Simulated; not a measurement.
Two structures of C3H10Si, closed shell, reached by relaxing down either side of one saddle point (PBE0-D4/def2-TZVP). Energies are electronic, without zero-point energy. Basis: def2-TZVPP and def2-QZVPP; cores frozen in the correlated methods. Extrapolation: Hartree–Fock as exp(−7.88 √X), correlation as X^−2.97. First:

```
atom    x (Å)    y (Å)    z (Å)
 Si1   1.3207   0.7834   1.0172
  C2  -0.0243  -0.5239   0.8905
  C3  -1.0948  -0.2668  -0.1698
  C4  -0.5550  -0.2555  -1.5901
  H5  -1.5907   0.6876   0.0387
  H6   0.7089   2.1378   1.1230
  H7   2.2291   0.7817  -0.1615
  H8   2.1491   0.5428   2.2302
  H9  -0.4885  -0.5959   1.8805
 H10   0.4571  -1.4933   0.7134
 H11  -1.8724  -1.0339  -0.0874
 H12   0.1697   0.5491  -1.7413
 H13  -1.3579  -0.1159  -2.3173
 H14  -0.0508  -1.1970  -1.8261
```

Second:

Si1  (1.190, 1.709, 1.026)
C2  (-0.492, -1.471, 0.704)
C3  (-1.096, -0.810, -0.274)
C4  (-0.566, -0.651, -1.656)
H5  (-0.106, 2.131, 0.439)
H6  (0.963, 1.023, 2.321)
H7  (1.899, 0.806, 0.085)
H8  (2.029, 2.916, 1.259)
H9  (-0.931, -1.550, 1.691)
H10  (0.465, -1.959, 0.549)
H11  (-2.054, -0.335, -0.070)
H12  (0.397, -1.152, -1.775)
H13  (-0.435, 0.407, -1.905)
H14  (-1.263, -1.063, -2.393)
(Å)

Q: Which bonds change from the first to the second?

A: C₃H₁₀Si (CCC[SiH3]) → C₃H₆ (C=CC) + SiH₄; bonds formed: Si1–H5; bonds broken: Si1–C2, C3–H5.

Q: Give the saddle point's structure and its height above each. (To be estimated.)

A: The calculation gives: 78.75 kcal/mol above the first and 51.22 kcal/mol above the second (CCSD(T) at an estimated basis limit (MP2 extrapolated from triple and quadruple zeta, plus CCSD(T) − MP2 in triple zeta)).
Si1  (0.907, 0.977, 0.958)
C2  (-0.004, -0.939, 0.817)
C3  (-0.795, -0.250, -0.118)
C4  (-0.573, -0.435, -1.579)
H5  (-0.226, 1.350, -0.090)
H6  (-0.118, 1.209, 2.036)
H7  (1.711, 0.488, -0.227)
H8  (2.029, 1.763, 1.610)
H9  (-0.415, -1.168, 1.791)
H10  (0.737, -1.636, 0.442)
H11  (-1.753, 0.139, 0.212)
H12  (0.497, -0.337, -1.796)
H13  (-1.127, 0.286, -2.180)
H14  (-0.870, -1.446, -1.876)
(Å)

T1 diagnostic: at most 0.018.

For scale, one of the runs: CCSD(T)/def2-TZVPP, 275 basis functions, launched by `dft run in.yaml --threads 4 --pin off --events-out ev --progress --plain --max-ram 9574MiB`. Time: 100 s of wall clock on 4 CPU threads of an Intel Xeon Platinum 8259CL; the host was shared. Peak host memory: 7.5 GiB.
